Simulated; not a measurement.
Values are calculated unless marked as measured or tabulated.
All-electron atom: Fm4+ in [Rn] 5f10 (the NIST ground configuration).

Code: a radial shooting solver on a logarithmic mesh with Libxc functionals. Model: scalar-relativistic Kohn-Sham, BLYP, spin-polarised, spherical densities, finite nucleus; open shells are filled with parallel spins first (spin-orbit coupling, left out, can overturn this in heavy ions); Fermi nuclear charge, rms radius 5.89 fm (estimated from 0.836 A^(1/3) + 0.57 fm).

Energy parts (eV):
total: -943988.14
kinetic: 1153411.62
electron-nucleus: -2425019.69
Hartree: 342588.60
exchange-correlation: -14968.68

Orbitals (lengths in bohr, moments of r in powers of bohr; r(max) is where P^2 peaks):
orbital  occ.  eigenvalue (eV)    r(max)
1s up       1        -142618.8  0.006920
1s down     1        -142618.8  0.006920
2s up       1        -27599.44   0.04225
2s down     1        -27599.42   0.04225
2p up       3        -22197.56   0.03707
2p down     3        -22197.54   0.03707
3s up       1        -7185.380    0.1203
3s down     1        -7184.758    0.1203
3p up       3        -5713.947    0.1253
3p down     3        -5713.283    0.1253
3d up       5        -4596.772    0.1029
3d down     5        -4596.245    0.1029
4s up       1        -1951.011    0.2669
4s down     1        -1950.613    0.2669
4p up       3        -1471.957    0.2894
4p down     3        -1471.628    0.2895
4d up       5        -1046.427    0.2919
4d down     5        -1046.057    0.2919
4f up       7        -616.1737    0.2495
4f down     7        -615.5815    0.2496
5s up       1        -485.8907    0.5431
5s down     1        -484.0364    0.5426
5p up       3        -332.1577    0.6082
5p down     3        -329.8180    0.6075
5d up       5        -186.1854    0.6775
5d down     5        -183.5323    0.6764
5f up       7         -52.4320    0.8134
5f down     3         -49.9119    0.8133
6s up       1        -105.8918     1.127
6s down     1        -103.7628     1.130
6p up       3         -68.0667     1.353
6p down     3         -66.5847     1.361

The highest occupied level is 5f down at -49.912 eV. The spin density at the nucleus is -15.97 e/bohr^3 (1s 0.03, 2s -3.24, 3s -22.54, 4s 21.16, 5s -73.17, 6s 61.79). The density falls to 0.001 e/bohr^3 at r = 3.17 bohr. The electron density at the nucleus is 1.369e+07 e/bohr^3 (large components only).

The run behind this took 0.36 s of wall time on one thread (processor not recorded).
